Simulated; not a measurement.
## Cost against result

Saddle point of C₂H₈SSi, closed shell (C₂H₈SSi (CC[SiH2]S) → SiH₂S ([SiH2][S]) + C₂H₆ (CC); bonds formed: C2–H5; bonds broken: Si1–C2, S4–H5), PBE0-D4/def2-TZVP structure:

| atom | x (Å) | y (Å) | z (Å) |
| --- | --- | --- | --- |
| Si1 | -0.9757 | 1.1409 | 0.6285 |
| C2 | 0.6447 | -0.1220 | 0.2492 |
| C3 | 0.5656 | -0.9370 | -1.0291 |
| S4 | -2.2472 | -0.2070 | 1.4505 |
| H5 | -0.5312 | -0.4250 | 0.8972 |
| H6 | -0.3284 | 2.1917 | 1.4576 |
| H7 | -1.1381 | 1.6478 | -0.7605 |
| H8 | 1.2270 | 0.8021 | 0.1215 |
| H9 | 1.1585 | -0.6466 | 1.0627 |
| H10 | -0.0481 | -1.8282 | -0.8846 |
| H11 | 0.1165 | -0.3574 | -1.8380 |
| H12 | 1.5563 | -1.2591 | -1.3550 |

Barriers are electronic and count from the start structure reached by relaxing down the imaginary mode.

Program: an electronic-structure code. Basis: as named in each row. Cores are frozen in the correlated methods. B3LYP uses VWN-RPA correlation. Extrapolation: Hartree–Fock as exp(−7.88 √X), correlation as X^−2.97.

Times are rough, for one single point on 4 threads of a shared host (Arm Neoverse V2).

The estimate by CCSD(T) at an estimated basis limit (MP2 extrapolated from triple and quadruple zeta, plus CCSD(T) − MP2 in triple zeta) is 54.95 kcal/mol.

| method | basis | time (s) | barrier (kcal/mol) | method less estimate |
| --- | --- | --- | --- | --- |
| HF | STO-3G | under 1 | 145.91 | 90.96 |
| PBE-D4 | STO-3G | under 1 | 105.47 | 50.52 |
| SPW92 | def2-SVP | under 1 | 45.34 | -9.61 |
| B3LYP-D4 | 6-31G | under 1 | 64.48 | 9.53 |
| PBE-D4 | def2-SVP | under 1 | 48.99 | -5.96 |
| PBE0-D4 | def2-SVP | under 1 | 53.61 | -1.34 |
| SPW92 | def2-TZVPP | 1 | 43.90 | -11.06 |
| PBE-D4 | def2-TZVPP | 2 | 47.49 | -7.47 |
| BLYP-D4 | def2-TZVPP | 2 | 51.49 | -3.46 |
| B3LYP-D4 | def2-TZVPP | 2 | 54.66 | -0.29 |
| BHLYP-D4 | def2-TZVPP | 2 | 59.90 | 4.95 |
| PBE0-D4 | def2-TZVPP | 3 | 51.74 | -3.21 |
| CAM-B3LYP-D4 | def2-TZVPP | 3 | 57.18 | 2.23 |
| CCSD(T) | def2-SVP | 3 | 61.29 | 6.34 |
| wB97M-V | def2-SVP | 3 | 57.57 | 2.62 |
| r2SCAN-D4 | def2-TZVPP | 4 | 49.88 | -5.07 |
| r2SCAN0-D4 | def2-TZVPP | 4 | 52.99 | -1.96 |
| RPA on PBE | def2-TZVPP | 4 | 56.68 | 1.73 |
| B2PLYP | def2-TZVPP | 6 | 55.15 | 0.19 |
| PBE-QIDH | def2-TZVPP | 6 | 54.44 | -0.51 |
| wB97X-V | def2-TZVPP | 7 | 57.15 | 2.20 |
| wB97M-V | def2-TZVPP | 8 | 55.82 | 0.87 |
| B97M-V | def2-TZVPP | 9 | 51.85 | -3.10 |
| MP2 | def2-QZVPP | 20 | 52.76 | -2.19 |
| CCSD(T) | def2-TZVPP | 100 | 56.46 | 1.51 |

All methods are single points on the PBE0-D4 structures.

T1 diagnostic: at most 0.016.

Labels in which every atom is bracketed show which atoms are joined, not bond orders.
